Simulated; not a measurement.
Compare A (`CC1BN1`) with its isomer B (`CN1BC1`).

Gas-phase electronic energies from the program, PBE0-D4/def2-TZVP geometries. CCSD(T)/CBS adds triple-zeta CCSD(T) − MP2 to the extrapolated MP2 energy (def2 sets, frozen cores). DFT in def2-TZVPP.

Q: Which is lower in electronic energy at CCSD(T)/CBS, and by how much? (Best estimate.)

A: the program gave: A, by 20.8 kJ/mol.

Q: Give E(B) − E(A) in kJ/mol with PBE0-D4, BLYP-D4, LDA (SPW92), r2SCAN-D4, CCSD(T)/def2-SVP, CCSD(T)/def2-TZVPP, B2PLYP. (An estimate is asked.)

A: the program gave: PBE0-D4 18.5, BLYP-D4 14.1, LDA (SPW92) 18.6, r2SCAN-D4 19.0, CCSD(T)/def2-SVP 15.5, CCSD(T)/def2-TZVPP 19.3, B2PLYP 17.1. None reverses the order clearly.

Q: Does the order hold for the free energy at 298.15 K (harmonic terms from PBE0-D4)? (Best estimate.)

A: the program gave: Yes: G(B) − G(A) = +22.1 kJ/mol.

Largest T1 diagnostic: 0.013.

At CCSD(T), def2-SVP lies −5.2 kJ/mol from the extrapolated value and def2-TZVPP −1.5 kJ/mol. From BLYP to BHLYP (50 % exact exchange), in def2-TZVPP and without D4, E(B) − E(A) moves by +3.3 kJ/mol.

Wall-clock times of runs on species here (10 atoms): BLYP-D4/def2-TZVPP single point (2 runs), 2.1 to 2.3 s each; PBE0-D4/def2-TZVP vibrational analysis (2 runs), 1.7 to 2.2 min each. They ran on 2 threads of Arm Neoverse V1 or Arm Neoverse V2. The hosts were shared with other jobs. The program was a development build.
